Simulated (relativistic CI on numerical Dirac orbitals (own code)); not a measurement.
What each ingredient does to the levels of No⁵³⁺

Base calculation: Dirac-Coulomb-Breit CI, KLI orbitals optimised for each configuration, model QED, unscaled Slater integrals.

CI space (outside the closed core [Ar] 3d10): 4s2.4p6.4d10.4f3, 4s2.4p6.4d9.4f4, 4s2.4p5.4d10.4f4, 4s2.4p6.4d10.4f2.5s, 4s2.4p6.4d10.4f2.5p, 4s2.4p4.4d10.4f5, 4s2.4p6.4d10.4f.5s2, 4s.4p6.4d10.4f4, 4s2.4p6.4d9.4f3.5s, 4s2.4p6.4d10.4f.5s.5p, 4s2.4p6.4d10.4f2.5d, 4s2.4p6.4d9.4f2.5s2, 4s2.4p6.4d10.4f.5p2, 4s2.4p6.4d10.4f.5s.5d, 4s2.4p6.4d9.4f3.5p, 4s2.4p6.4d10.4f2.5f, 4p6.4d10.4f5, 4s2.4p6.4d10.4f.5p.5d, 4s2.4p6.4d10.4f2.5g, 4s2.4p6.4d10.4f2.6s, 4s2.4p5.4d10.4f3.5s, 4s2.4p6.4d10.4f.5d2, 4s2.4p5.4d10.4f2.5s2, 4s2.4p6.4d10.4f2.6p, 4s2.4p6.4d10.4f2.6d, 4s2.4p6.4d10.4f2.6g, 4s.4p6.4d10.4f2.5s2, 4s2.4p6.4d10.4f2.7s, 4p6.4d10.4f4.5s. Levels of other configurations are missing.

Variants: (1) one mean potential for all configurations; (2) only the first 3 configurations. Shifts of the energy above 4s2.4p6.4d10.4f3 4I°_9/2, in cm⁻¹, for the lowest level and the first level of each name with at least 55 % of one term (blank where a level changes its place among those of its configuration and J or its character, or is not in the variant):

```tsv
Level	Base	Δ(1)	Δ(2)
4s2.4p6.4d10.4f3 4I°_9/2	0	0	0
4s2.4p6.4d10.4f3 4I°_11/2	195527	+60	-109
4s2.4p6.4d10.4f3 2K°_13/2	258352	+60	-77
4s2.4p6.4d10.4f3 4F°_5/2	261566	+50	+36
4s2.4p6.4d10.4f3 4G°_7/2	298473	+50	+304
4s2.4p6.4d10.4f3 4D°_1/2	320365	+44	+323
4s2.4p6.4d10.4f3 4I°_13/2	420934	+114	-138
4s2.4p6.4d10.4f3 2H°_11/2	469626	+112	-59
4s2.4p6.4d10.4f3 2D°_5/2	504280	+106	+151
4s2.4p6.4d10.4f3 2P°_1/2	523705	+103	+320
4s2.4p6.4d10.4f3 2I°_13/2	529106	+108	+9
4s2.4p6.4d10.4f3 2L°_17/2	537309	+113	-98
```

At this charge energies of transitions that change n are usually good to better than 1 %, and those within a shell (Δn = 0) to a few per cent.

Ionisation energy from the two ground configurations alone: base 3024.15 eV. The NIST ASD value (theoretical) is 2950 eV. The gap of more than 2 % comes from missing correlation, or from a tabulated value that is itself an estimate.

LS names give the leading component of a level, which can be under half, so a name can repeat, a term be missing and a line seem to break the LS rules.

Time and hardware: 3 timed runs behind this took 1 to 14 s of wall time each, on one thread (processor not recorded).
